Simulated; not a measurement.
All-electron atom: Np46+ in [Kr] 4d10 4f1.

Calculated with a radial shooting solver on a logarithmic mesh with Libxc functionals: scalar-relativistic Kohn-Sham, SCAN, spin-polarised, spherical densities, finite nucleus; open shells are filled with parallel spins first (spin-orbit coupling, left out, can overturn this in heavy ions); meta-GGA in the generalised Kohn-Sham scheme; Fermi nuclear charge, rms radius 5.7436 fm.

Energy parts (eV):
total: -745195.28
kinetic: 885672.41
electron-nucleus: -1788053.98
Hartree: 167955.02
exchange-correlation: -10768.73

Orbitals (lengths in bohr, moments of r in powers of bohr; <r^-3> diverges for s and p1/2; r(max) is where P^2 peaks):
orbital  occ.  eigenvalue (eV)       <r^4>  <1/r>  <r^-3>    r(max)
1s up       1        -121247.2   1.851e-07  125.0       -  0.007970
1s down     1        -121247.2   1.851e-07  125.0       -  0.007970
2s up       1        -24504.50  0.00002518  29.50       -   0.04748
2s down     1        -24504.37  0.00002518  29.50       -   0.04748
2p up       3        -20649.55  0.00002317  24.49   49760   0.04070
2p down     3        -20649.43  0.00002317  24.49   49760   0.04070
3s up       1        -7765.892   0.0008601  10.94       -    0.1341
3s down     1        -7763.574   0.0008592  10.95       -    0.1341
3p up       3        -6688.847    0.001022  9.543   12340    0.1370
3p down     3        -6686.268    0.001021  9.546   12350    0.1369
3d up       5        -5777.543   0.0007805  8.824    1353    0.1122
3d down     5        -5775.466   0.0007793  8.827    1354    0.1121
4s up       1        -3340.979     0.01389  5.077       -    0.2901
4s down     1        -3337.686     0.01392  5.073       -    0.2901
4p up       3        -2958.956     0.01768  4.546    3853    0.3065
4p down     3        -2955.949     0.01771  4.542    3846    0.3066
4d up       5        -2598.114     0.01897  4.205   412.4    0.3034
4d down     5        -2594.951     0.01902  4.202   411.4    0.3035
4f up       1        -2261.608     0.01469  3.943   102.0    0.2511

The highest occupied level is 4f up at -2261.6 eV. The density falls to 0.001 e/bohr^3 at r = 0.90 bohr. Spin moment in Bohr magnetons: 1. The spin density at the nucleus is -26.64 e/bohr^3 (1s -0.01, 2s -8.96, 3s -80.26, 4s 62.59). The electron density at the nucleus is 7.456e+06 e/bohr^3 (large components only).

Empty levels of this run are not shown, since the potential may be unsettled where no density lies.

Run time: the calculation behind this took 0.21 s of wall time on one thread (processor not recorded).
